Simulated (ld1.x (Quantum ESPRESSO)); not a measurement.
Pseudopotential generation for uranium: PAW, PBE, scalar-relativistic.

uranium (U), PAW, made with ld1.x (Quantum ESPRESSO) 7.5 (PBE, scalar-relativistic). Core [Xe] 4f14 5d10, reference 5f3 6s2 6p6 6d0 7s0 7p0 (charge +3). Waves: 6s (bound): rcut 1.85, rcutus 2.15 bohr; 7s (bound, empty): rcut 1.85, rcutus 2.15 bohr; 6p (bound): rcut 2.60, rcutus 3.30 bohr; 7p (bound, empty): rcut 2.60, rcutus 3.30 bohr; 6d (bound, empty): rcut 2.85, rcutus 3.35 bohr; 6d channel at -1.15 Ry: rcut 2.85, rcutus 3.35 bohr; 5f (bound): rcut 1.30, rcutus 1.75 bohr; 5f channel at 0.6 Ry: rcut 1.30, rcutus 1.75 bohr. Local part: all-electron potential smoothed inside 1.35 bohr (lloc = -2). Core correction: Bessel-smoothed model core, default radius (core density twice the valence density). Augmentation charge: BESSEL, radius 1.15 bohr.

Q: Estimate the cutoffs (Ry, on a coarse ladder) from which the occupation-weighted sum of valence levels, in a spherical-Bessel basis at the reference potential, stays within 10 and 1 mRy of its value at 400 Ry.

A: 45 Ry and 70 Ry.

Q: Does the potential have ghost states?

A: No extra level below or beside the all-electron valence levels (s, p, d, f tested). The logarithmic derivative shows an extra or strongly shifted pseudo pole above the reference energy (s near -0.19 Ry, d near 0.13 Ry).

Q: Is the overlap operator S = 1 + Σ q|β⟩⟨β| positive definite (Bessel basis up to 400 Ry)?

A: Yes: its lowest eigenvalue is 0.19 (s channel).

Q: Which valence shell sets the plane-wave cutoff?

A: 5f: its level needs 50 Ry to come within 1 mRy, against 12 Ry for 6s.

Its largest configuration-test error is +82 meV (5f3 6s2 6p6 6d1 7s2 7p0). Test run stopped at test 4 of 7 (negative rho).

The calculation behind this took 2.2 s of wall time on one thread (processor not recorded).
